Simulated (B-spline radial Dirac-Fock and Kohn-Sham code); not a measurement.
# Magnetic form factor of the 5d shell of Ra¹¹⁺

System: Ra¹¹⁺, configuration [Xe] 4f14 5d9.

The run's input, task.json:

```json
{"items": [{
  "Z": 88,
  "q": 11,
  "cfg": [[1, 0, 2], [2, 0, 2], [2, 1, 6], [3, 0, 2], [3, 1, 6], [3, 2, 10], [4, 0, 2], [4, 1, 6], [4, 2, 10], [4, 3, 14], [5, 0, 2], [5, 1, 6], [5, 2, 9]],
  "A": 226,
  "rrms": 5.7211,
  "do": ["scatter"],
  "s": [0.0, 0.05, 0.1, 0.15, 0.2, 0.25, 0.3, 0.35, 0.4, 0.45, 0.5, 0.6, 0.7, 0.8, 0.9, 1.0, 1.1, 1.2, 1.4, 1.6, 1.8, 2.0, 2.5, 3.0, 3.5, 4.0, 5.0, 6.0],
  "pz": [0, 0.1, 0.14, 0.21, 0.3, 0.43, 0.62, 0.89, 1.3, 1.9, 2.7, 3.8, 5.5, 8.0, 11.0, 17.0, 24.0, 34.0, 49.0, 71.0, 100.0],
  "hv_scatter": [1000, 2000, 8047.8, 17479.3, 20000, 50000, 100000, 500000]
}]}
```

Launch: `python xray_run.py task.json out`

Level of theory: Dirac-Fock densities; a radial B-spline solver. ⟨j_K⟩ is the integral of the 5d radial density with the spherical Bessel function j_K(4πsr), s = sin θ/λ.

```
s (Å⁻¹)     ⟨j0⟩     ⟨j2⟩    ⟨j4⟩
      0   1.0000   0.0000  0.0000
   0.05   0.9816   0.0073  0.0000
    0.1   0.9281   0.0284  0.0003
   0.15   0.8445   0.0602  0.0014
    0.2   0.7384   0.0988  0.0042
   0.25   0.6188   0.1393  0.0094
    0.3   0.4947   0.1769  0.0174
   0.35   0.3747   0.2078  0.0285
    0.4   0.2654   0.2293  0.0422
   0.45   0.1716   0.2399  0.0578
    0.5   0.0958   0.2397  0.0741
    0.6  -0.0012   0.2116  0.1042
    0.7  -0.0371   0.1606  0.1244
    0.8  -0.0339   0.1042  0.1305
    0.9  -0.0128   0.0551  0.1229
      1   0.0109   0.0198  0.1054
    1.1   0.0293  -0.0010  0.0828
    1.2   0.0396  -0.0096  0.0594
    1.4   0.0391  -0.0050  0.0215
    1.6   0.0248   0.0086  0.0015
```

Radial moments of the shell: ⟨r²⟩ = 1.008, ⟨r⁴⟩ = 1.483, ⟨r⁶⟩ = 2.980 in powers of bohr.

Values without a named source are computed, but for edge energies of neutral atoms, which are taken from tables.
